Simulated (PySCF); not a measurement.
A series of derivatives of CCC(=O)O

Parent skeleton `[CH3:1][CH2:2][C:3](=[O:4])[OH:5]`; one hydrogen on atom 1 is replaced by X. Hydrogens on one atom are averaged.

PySCF 2.14.0 with density-fitted response routines calculation with shieldings: GIAO PBE0/pcSseg-1 and coordinates at the GFN2-xTB level; in vacuum, relativity neglected, one averaged value for each set of equivalent atoms, single conformer.

Scale: 13C, 1H vs TMS; 17O against H2O (reference shieldings calculated alike).

Parent (X = H): C1 10.5, C2 28.6, C3 178.7, O4 437.3, O5 209.2, H(C1) 1.15, H(C2) 2.39 ppm. Effects are Δδ = δ(X) − δ(H), positive for deshielding.

Q: Give Δδ (ppm) for X = vinyl, OCHF2, CHF2.

A: 
```
    X          SMILES     C1    C2    C3    O4     O5  H(C1)  H(C2)
vinyl     C=CCCC(=O)O  +27.3  +9.1  -0.9  -4.4  +12.5  +1.35  -0.01
OCHF2  O=C(O)CCOC(F)F  +56.0  +6.6  -3.4  -0.1   +1.0  +2.93  +0.55
 CHF2   O=C(O)CCC(F)F  +22.6  +0.3  -0.5  -1.6   +0.6  +0.88  +0.26
```

Q: Which position responds most, and to which substituents?

A: C1: from +22.6 ppm with CHF2 to +56.0 ppm with OCHF2.

Unscaled 17O shifts of doubly bonded oxygen tend to come out too high, by tens of ppm or more. Experimental scales use liquid or dissolved standards, which lie at an offset from isolated H2O (liquid H2O: subtract about 36 ppm).

Cost: 4 timed runs behind this (PBE0/pcSseg-1 NMR shielding; inputs of 11 to 15 atoms) needed 12 to 81 s of wall time each, on one thread of various Arm Neoverse and Intel Xeon processors (where recorded). Some hosts were shared, so the times are rough.
